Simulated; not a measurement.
Rn6+, 80 electrons, occupied as [Kr] 4d10 4f14 5s2 5p5 5d10 6s2 6p1 (not the ground configuration).

Method: scalar-relativistic Kohn-Sham, PBE, spin-polarised, spherical densities, finite nucleus; open shells are filled with parallel spins first (spin-orbit coupling, left out, can overturn this in heavy ions); Fermi nuclear charge, rms radius 5.6915 fm; computed with a radial shooting solver on a logarithmic mesh with Libxc functionals.

Energy parts (eV):
| part | energy |
|---|---|
| total | -640411.37 |
| kinetic | 733857.15 |
| electron-nucleus | -1599884.61 |
| Hartree | 236950.78 |
| exchange-correlation | -11334.69 |

Orbitals (lengths in bohr, moments of r in powers of bohr; <r^-3> diverges for s and p1/2):
[
 {"orbital": "1s up", "occ.": "1", "eigenvalue (eV)": "-98636.27", "<r^-3>": "-"},
 {"orbital": "1s down", "occ.": "1", "eigenvalue (eV)": "-98636.03", "<r^-3>": "-"},
 {"orbital": "2s up", "occ.": "1", "eigenvalue (eV)": "-18030.96", "<r^-3>": "-"},
 {"orbital": "2s down", "occ.": "1", "eigenvalue (eV)": "-18030.83", "<r^-3>": "-"},
 {"orbital": "2p up", "occ.": "3", "eigenvalue (eV)": "-15309.05", "<r^-3>": "35850"},
 {"orbital": "2p down", "occ.": "3", "eigenvalue (eV)": "-15308.85", "<r^-3>": "35850"},
 {"orbital": "3s up", "occ.": "1", "eigenvalue (eV)": "-4484.307", "<r^-3>": "-"},
 {"orbital": "3s down", "occ.": "1", "eigenvalue (eV)": "-4484.155", "<r^-3>": "-"},
 {"orbital": "3p up", "occ.": "3", "eigenvalue (eV)": "-3714.182", "<r^-3>": "8470"},
 {"orbital": "3p down", "occ.": "3", "eigenvalue (eV)": "-3714.011", "<r^-3>": "8470"},
 {"orbital": "3d up", "occ.": "5", "eigenvalue (eV)": "-2974.513", "<r^-3>": "995.3"},
 {"orbital": "3d down", "occ.": "5", "eigenvalue (eV)": "-2974.344", "<r^-3>": "995.2"},
 {"orbital": "4s up", "occ.": "1", "eigenvalue (eV)": "-1131.234", "<r^-3>": "-"},
 {"orbital": "4s down", "occ.": "1", "eigenvalue (eV)": "-1130.969", "<r^-3>": "-"},
 {"orbital": "4p up", "occ.": "3", "eigenvalue (eV)": "-878.8838", "<r^-3>": "2142"},
 {"orbital": "4p down", "occ.": "3", "eigenvalue (eV)": "-878.6109", "<r^-3>": "2142"},
 {"orbital": "4d up", "occ.": "5", "eigenvalue (eV)": "-601.1000", "<r^-3>": "225.7"},
 {"orbital": "4d down", "occ.": "5", "eigenvalue (eV)": "-600.7904", "<r^-3>": "225.8"},
 {"orbital": "4f up", "occ.": "7", "eigenvalue (eV)": "-298.3449", "<r^-3>": "48.11"},
 {"orbital": "4f down", "occ.": "7", "eigenvalue (eV)": "-297.9806", "<r^-3>": "48.16"},
 {"orbital": "5s up", "occ.": "1", "eigenvalue (eV)": "-281.1380", "<r^-3>": "-"},
 {"orbital": "5s down", "occ.": "1", "eigenvalue (eV)": "-279.9010", "<r^-3>": "-"},
 {"orbital": "5p up", "occ.": "3", "eigenvalue (eV)": "-206.5258", "<r^-3>": "457.9"},
 {"orbital": "5p down", "occ.": "2", "eigenvalue (eV)": "-205.3028", "<r^-3>": "457.4"},
 {"orbital": "5d up", "occ.": "5", "eigenvalue (eV)": "-122.8467", "<r^-3>": "37.38"},
 {"orbital": "5d down", "occ.": "5", "eigenvalue (eV)": "-121.7121", "<r^-3>": "37.27"},
 {"orbital": "6s up", "occ.": "1", "eigenvalue (eV)": "-89.1568", "<r^-3>": "-"},
 {"orbital": "6s down", "occ.": "1", "eigenvalue (eV)": "-87.9498", "<r^-3>": "-"},
 {"orbital": "6p up", "occ.": "1", "eigenvalue (eV)": "-69.4961", "<r^-3>": "91.41"},
 {"orbital": "6p down", "occ.": "0", "eigenvalue (eV)": "-68.2374", "<r^-3>": "91.49"}
]

The highest occupied level is 6p up at -69.496 eV. The spin density at the nucleus is -10.473 e/bohr^3 (1s -5.846, 2s 1.694, 3s 2.265, 4s 1.925, 5s -3.728, 6s -6.783). Summed over all electrons, <r^2> = 34.18 bohr^2, which gives a Langevin (diamagnetic) susceptibility term of -27.1 x 10^-6 cm^3/mol.

Time and hardware: the run behind this took 0.39 s of wall time on one thread (processor not recorded).
